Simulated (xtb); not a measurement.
xtb input (GFN1-xTB):

```bash
xtb mol.xyz --gfn 1 --sp --chrg 0 --uhf 1
```
mol.xyz:
```
10

C     -0.06547347    -0.27621392    -0.88274398
C     -1.20312415    -0.46372147     0.01665988
Cl    -2.18182911     1.11398697     0.12894635
C      1.17386005     0.34026456    -0.41121223
Cl     2.22427000    -0.93494098     0.44326151
H     -0.14182300    -0.59831085    -1.91212415
H     -0.90483894    -0.66858765     1.04176552
H     -1.91268687    -1.20723568    -0.32949217
H      1.79853440     0.72565892    -1.20956492
H      1.00774485     1.10271835     0.34566010
```

End of the output:

```
         :::::::::::::::::::::::::::::::::::::::::::::::::::::
         ::                     SUMMARY                     ::
         :::::::::::::::::::::::::::::::::::::::::::::::::::::
         :: total energy             -17.465060540105 Eh    ::
         :: gradient norm              0.019299962111 Eh/a0 ::
         :: HOMO-LUMO gap              4.111388213661 eV    ::
         ::.................................................::
         :: SCC energy               -17.592937561909 Eh    ::
         :: -> electrostatic           0.007445634305 Eh    ::
         :: repulsion energy           0.131758568163 Eh    ::
         :: dispersion energy         -0.003881546359 Eh    ::
         :: halogen bond corr.         0.000000000000 Eh    ::
         :: add. restraining           0.000000000000 Eh    ::
         :: total charge               0.000000000000 e     ::
         :::::::::::::::::::::::::::::::::::::::::::::::::::::

           -------------------------------------------------
          |                Property Printout                |
           -------------------------------------------------

    * Orbital Energies and Occupations

         #    Occupation            Energy/Eh            Energy/eV
      -------------------------------------------------------------
         1        2.0000           -0.9038527             -24.5951
       ...           ...                  ...                  ...
         4        2.0000           -0.6629303             -18.0393
         5        2.0000           -0.6234082             -16.9638
         6        2.0000           -0.5913140             -16.0905
         7        2.0000           -0.5691442             -15.4872
         8        2.0000           -0.5524908             -15.0340
         9        2.0000           -0.5343703             -14.5410
        10        2.0000           -0.5336396             -14.5211
        11        2.0000           -0.5209762             -14.1765
        12        2.0000           -0.4651917             -12.6585
        13        2.0000           -0.4623867             -12.5822
        14        2.0000           -0.4597020             -12.5091
        15        2.0000           -0.4584282             -12.4745
        16        1.0000           -0.3850199             -10.4769 (HOMO)
        17                         -0.2339291              -6.3655 (LUMO)
        18                         -0.2049026              -5.5757
Note: The following floating-point exceptions are signalling: IEEE_DENORMAL
normal termination of xtb
        19                         -0.1229226              -3.3449
        20                         -0.1212258              -3.2987
        21                         -0.1187047              -3.2301
        22                         -0.0839440              -2.2842
        23                         -0.0816193              -2.2210
        24                         -0.0391509              -1.0654
        25                         -0.0384070              -1.0451
        26                         -0.0369893              -1.0065
        27                         -0.0365746              -0.9952
       ...                                ...                  ...
        40                          0.4204801              11.4418
      -------------------------------------------------------------
                  HL-Gap            0.1510907 Eh            4.1114 eV
             Fermi-level           -0.3655993 Eh           -9.9485 eV

  Mulliken/CM5 charges         n(s)   n(p)   n(d)
     1C    -0.04392 -0.10705   1.086  2.958  0.000
     2C     0.06723 -0.03347   1.046  2.886  0.000
     3Cl   -0.16414 -0.17211   1.962  5.214 -0.012
     4C     0.06723 -0.03347   1.046  2.886  0.000
     5Cl   -0.16414 -0.17211   1.962  5.214 -0.012
     6H     0.04859  0.10410   0.951  0.000  0.000
     7H     0.04903  0.10573   0.951  0.000  0.000
     8H     0.04555  0.10132   0.954  0.000  0.000
     9H     0.04555  0.10132   0.954  0.000  0.000
    10H     0.04903  0.10573   0.951  0.000  0.000

Wiberg/Mayer (AO) data.
largest (>0.10) Wiberg bond orders for each atom

 ---------------------------------------------------------------------------
     #   Z sym  total        # sym  WBO       # sym  WBO       # sym  WBO
 ---------------------------------------------------------------------------
     1   6 C    3.480 --     2 C    1.138     4 C    1.138     6 H    0.975
     2   6 C    3.954 --     1 C    1.138     8 H    0.984     7 H    0.975
                             3 Cl   0.837
     3  17 Cl   0.993 --     2 C    0.837
     4   6 C    3.954 --     1 C    1.138     9 H    0.984    10 H    0.975
                             5 Cl   0.837
     5  17 Cl   0.993 --     4 C    0.837
     6   1 H    1.001 --     1 C    0.975
     7   1 H    1.017 --     2 C    0.975
     8   1 H    1.017 --     2 C    0.984
     9   1 H    1.017 --     4 C    0.984
    10   1 H    1.017 --     4 C    0.975
 ---------------------------------------------------------------------------

Topologies differ in total number of bonds
Writing topology from bond orders to xtbtopo.mol

 dipole moment from electron density (au)
     X       Y       Z
  -0.0285  -0.1204  -0.3849  total (Debye):    1.028

           -------------------------------------------------
          | TOTAL ENERGY              -17.465060540105 Eh   |
          | GRADIENT NORM               0.019299962111 Eh/α |
          | HOMO-LUMO GAP               4.111388213661 eV   |
           -------------------------------------------------

------------------------------------------------------------------------
------------------------------------------------------------------------
 total:
 SCF:
```
